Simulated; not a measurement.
Species: the holmium ion Ho2+. Configuration: [Kr] 4d10 4f11 5p6 5d2 (not the ground configuration). Method: scalar-relativistic Kohn-Sham, LDA (Slater exchange, Perdew-Wang correlation), spin-polarised, spherical densities, finite nucleus; open shells are filled with parallel spins first (spin-orbit coupling, left out, can overturn this in heavy ions); Fermi nuclear charge, rms radius 5.2022 fm; computed with a radial shooting solver on a logarithmic mesh with Libxc functionals.

Normalised radial functions P(r) = r R(r), r in bohr:

r           5s up    5d up
0.002091   0.0856   0.0000
0.003221   0.1141   0.0001
0.005001   0.1449   0.0002
0.007765   0.1669   0.0008
0.01206    0.1591   0.0025
0.01857    0.0923   0.0075
0.02884   -0.0541   0.0217
0.04478   -0.2258   0.0562
0.06897   -0.2397   0.1201
0.1071     0.0697   0.1949
0.1663     0.3858   0.1781
0.2582     0.0101  -0.0428
0.3977    -0.5638  -0.2991
0.6175     0.0110  -0.1833
0.9588     0.9718   0.3127
1.477      0.8548   0.6938
2.293      0.2593   0.6575
3.561      0.0239   0.3299
5.529      0.0004   0.0711

5s up (empty): eigenvalue -72.245 eV, 4 radial nodes at r = 0.0251, 0.0995, 0.260, 0.615 bohr, <r> = 1.25 bohr, 90 % of the charge inside 1.80 bohr. 5d up: eigenvalue -17.612 eV, 2 radial nodes at r = 0.242, 0.741 bohr, <r> = 2.19 bohr, 90 % of the charge inside 3.35 bohr.

Cost: the calculation behind this took 0.27 s of wall time on one thread of Arm Neoverse V2. The host was shared with other jobs, which can slow a run.
